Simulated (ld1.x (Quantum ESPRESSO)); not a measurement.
# Ac TM: all-electron and pseudo phase curves

ld1.x (Quantum ESPRESSO) 7.5 input, shortened:

```
&input
   title='Ac', zed=89., rel=1, dft='BP', iswitch=3,
   config='[Rn] 5f-2 6d1 7s2 7p0'
 /
 &inputp
   pseudotype=2, tm=.true., lloc=2,
   nlcc=.true.
 /
4
7S  1  0   2.00   0.00  3.00  3.00  0.0
7P  2  1   0.00   0.00  4.15  4.15  0.0
5F  4  3  -2.00  -0.10  4.45  4.45  0.0
6D  3  2   1.00   0.00  4.20  4.20  0.0
 &test
   configts(1)='6d1 7s2 7p0'
 /
```

The phase is arctan(r·u′/u) with u = r·R(r), unwrapped; energies in Ry, scanned from -2 to 5 Ry. A pole is an energy at which the radial function vanishes at the test radius. The pseudo phase is shifted by a multiple of π to meet the all-electron one at the reference energy, and phase errors are pseudo minus all-electron; the curves can meet again beyond the range given. Levels narrower than the energy grid can be missing from the lists of poles.

```tsv
channel	radius (bohr)	reference energy (Ry)	poles, all-electron	poles, pseudo	unbroken range about the reference energy with phases within 0.05 rad	phase error 1 Ry above the reference energy (rad)
s	4.86	-0.30	0.11, 2.68	-0.50, 0.14, 2.72, 4.97	-0.4 to 0.8	+0.040
p	4.86	-0.09	-1.48, 0.77, 3.60	0.09, 0.95, 3.35	-1.4 to 0.0	-3.094
d	4.86	-0.17	-0.01, 1.91	-0.01, 1.86, 4.71	below 0.8	-0.053
f	4.86	-0.10	0.03, 1.42, 3.79	0.04, 1.81	below 0.0	+0.258
```

Note: ghost state, extra bound levels that the all-electron valence spectrum of the same l lacks: s at -7.0 eV. A true bound ghost makes a file unfit for plane-wave use.

Phases in the s channel:

```json
{"E (Ry)": "-2.00", "all-electron": "1.406", "pseudo": "4.547"}
{"E (Ry)": "-1.52", "all-electron": "1.371", "pseudo": "4.512"}
{"E (Ry)": "-1.04", "all-electron": "1.297", "pseudo": "4.435"}
{"E (Ry)": "-0.56", "all-electron": "0.921", "pseudo": "3.938"}
{"E (Ry)": "-0.08", "all-electron": "-1.435", "pseudo": "-1.427"}
{"E (Ry)": "0.40", "all-electron": "-1.681", "pseudo": "-1.662"}
{"E (Ry)": "0.88", "all-electron": "-1.923", "pseudo": "-1.845"}
{"E (Ry)": "1.36", "all-electron": "-3.878", "pseudo": "-3.096"}
{"E (Ry)": "1.84", "all-electron": "-4.548", "pseudo": "-4.487"}
{"E (Ry)": "2.32", "all-electron": "-4.665", "pseudo": "-4.647"}
{"E (Ry)": "2.80", "all-electron": "-4.725", "pseudo": "-4.723"}
{"E (Ry)": "3.28", "all-electron": "-4.780", "pseudo": "-4.808"}
{"E (Ry)": "3.76", "all-electron": "-4.864", "pseudo": "-5.357"}
{"E (Ry)": "4.24", "all-electron": "-5.201", "pseudo": "-7.716"}
{"E (Ry)": "4.72", "all-electron": "-7.458", "pseudo": "-7.826"}
```

The run behind this needed 4 s (wall time) on one thread (processor not recorded).
